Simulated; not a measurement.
Reaction (formal hydrolysis of a B–N bond): `COB(N)N` + H₂O → `COB(N)O` + NH₃

Computed with an electronic-structure code on PBE0-D4/def2-TZVP structures; ΔE is electronic, products minus reactants. CCSD(T)/CBS is the MP2 limit (def2-TZVPP, def2-QZVPP) plus CCSD(T) − MP2 in def2-TZVPP, frozen cores. This one scheme is used for every species. Functionals use def2-TZVPP. Each species was taken in one conformer, which may not be the lowest.

```tsv
level	ΔE (kcal/mol)	difference from CCSD(T)/CBS
BLYP-D4	-9.3	-0.7
r2SCAN-D4	-9.7	-1.1
PBE0-D4	-8.7	-0.1
r2SCANh-D4	-9.6	-1.0
CAM-B3LYP-D4	-9.4	-0.8
ωB97X-V	-9.4	-0.8
B2PLYP	-9.7	-1.1
PBE	-9.2	-0.6
revPBE	-9.5	-0.9
BLYP	-10.1	-1.5
CAM-B3LYP	-9.7	-1.1
MP2/def2-SVP	-12.0	-3.4
MP2/def2-TZVPP	-9.0	-0.4
CCSD/def2-TZVPP	-9.6	-1.0
MP2/CBS(def2)	-8.1	0.5
CCSD/CBS(def2)	-8.7	-0.1
CCSD(T)/CBS	-8.6	0
```

Largest T1 diagnostic among the species: 0.011.

At CCSD(T), def2-SVP lies −3.6 kcal/mol from the extrapolated value and def2-TZVPP −0.9 kcal/mol. Leaving LDA and LC-ωPBE aside and taking each functional with its dispersion term where it has one, the values, not all of them listed here, spread over 2.2 kcal/mol, from B97M-V to revPBE-D4. LDA lies +0.7 kcal/mol from PBE without D4.

CCSD(T)/CBS has its own doubt, a few kJ/mol and more with outer-core shells, so smaller differences from it don't rank the levels.

Wall times of runs on species here (3 to 12 atoms): revPBE-D4/def2-TZVPP single point (4 runs), 0.2 to 1.6 s each; CCSD(T)/def2-TZVPP single point (4 runs), 0.3 s to 2.3 min each. They ran on 2 to 4 threads of AMD EPYC 7R13 or Arm Neoverse V2 (where recorded). Some hosts were shared with other jobs. The program was a development build.
